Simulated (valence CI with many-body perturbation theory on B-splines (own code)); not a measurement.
## Questions on Th LXXVII

Calculated by configuration interaction combined with many-body perturbation theory (CI+MBPT): four valence electrons over a frozen Dirac-Fock core [Ne], a basis of 11 s, 11 p, 9 d, 7 f, 5 g, 2 h, 1 i functions for each j, with the one-electron correlation potential Σ1 (screened to all orders), the two-electron term Σ2, the three-electron term Σ3, Breit, model QED; selected single and double excitations, second order for the rest (own B-spline code, finite nucleus).

The last digits are not significant, and no measured levels were compared; by estimate large intervals hold to a few tenths of a per cent, small ones and those within an open d or f shell to about a per cent.

Levels are named by their leading jj configuration (3d3/2^4 stands for four electrons in 3d with j = 3/2), which in mixed levels can hold well under half, so a name can repeat and another be missing.

Rates and lifetimes use the calculated energies. Strong lines usually hold to 10 to 20 %, long lifetimes can be off by a factor of two.

Question: What is the ground level?

Answer: (3s^2 3p1/2^2) J=0, composition 68 % 3s²3p² ³P + 32 % 3s²3p² ¹S.

Question: How well does LS coupling describe the low levels?

Answer: Among the lowest 20 levels the leading LS term, summed over configurations, holds 58 % on average. For single configurations the figures are 54 % in LS and 92 % in jj coupling. Terms mix most in the J = 2 level at 123.71 Ry, where the leading one holds 26 %.

Question: What are the static dipole polarisabilities of the lowest levels?

Answer: (3s^2 3p1/2^2) J=0 0.000698 bohr³, of which the core gives 1.78e-05.

Question: What is the ionisation energy?

Answer: 10789 eV; NIST lists 10790 ± 110 eV (theoretical).

Question: Name the longest-lived excited levels whose lifetime is computed, and their main decay.

Answer: (3s^2 3p1/2 3p3/2) J=2 at 68.49 Ry lives 4.89 ns, mostly by E2 to (3s^2 3p1/2^2) J=0.

The calculation behind this took 3.4 min on one thread of Arm Neoverse V1. The host was shared with other jobs, which can slow a run.
